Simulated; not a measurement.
One start relaxed at several levels (unnamed code in def2-TZVP; the program runs unrestricted): Zn(Me)(OH), multiplicity 3.

```xyz
7

Zn     0.0680    -0.4790     0.5585
C     -0.1551     1.1532    -0.6044
H     -0.8460     1.8434    -0.2094
H     -0.4858     0.7541    -1.5596
H      0.8216     1.6259    -0.7109
O      0.3051    -2.1611     0.8848
H      0.2922    -2.7365     1.6411
```
Charge 0, spin multiplicity 3.

Bonds are judged by distance (1.2 times the sum of covalent radii, 1.32 for bridging hydrogen, 1.5 where pieces are held stiffly; atoms across a flat four-ring of two O, N, S or halogen bridges, and doubly bridged s-block atoms, are not joined).

The multiplicity alone is fixed; the levels may sit in different spatial states.

| level | first stationary point | lowering from it (kcal/mol) | final structure | point group | O–Zn bonds (Å) | C–H bonds (Å) | O–H bonds (Å) | lowest mode (cm⁻¹) | rough cost (core-s, shared machine) |
|---|---|---|---|---|---|---|---|---|---|
| r2SCAN | minimum of the loosely bound pieces | 0.0 | complex of CH3 + HOZn (closest contact H···O 2.4 Å) | Cs | 1.833 | 1.081 to 1.082 | 0.965 | 61 | 400 |
| B3LYP (VWN5) | very flat minimum (lowest mode 2i cm⁻¹; its symmetry is not resolved) | 0.0 | complex of CH3 + HOZn (closest contact H···O 2.4 Å) | Cs | 1.847 | 1.080 to 1.082 | 0.965 | 2i | 400 |
| PBE0 | minimum of the loosely bound pieces | 0.0 | complex of CH3 + HOZn (closest contact H···O 2.4 Å) | Cs | 1.833 | 1.081 to 1.083 | 0.961 | 43 | 300 |

At the end point <S²> = 2.01. Which piece holds the spin is not read from the run. Distances between the pieces and their soft modes are only loosely converged.
r2SCAN: At this level the state lies 69.6 kcal/mol above the end found at multiplicity 1.
B3LYP (VWN5): At this level the state lies 69.5 kcal/mol above the end found at multiplicity 1.
PBE0: At this level the state lies 72.1 kcal/mol above the end found at multiplicity 1.
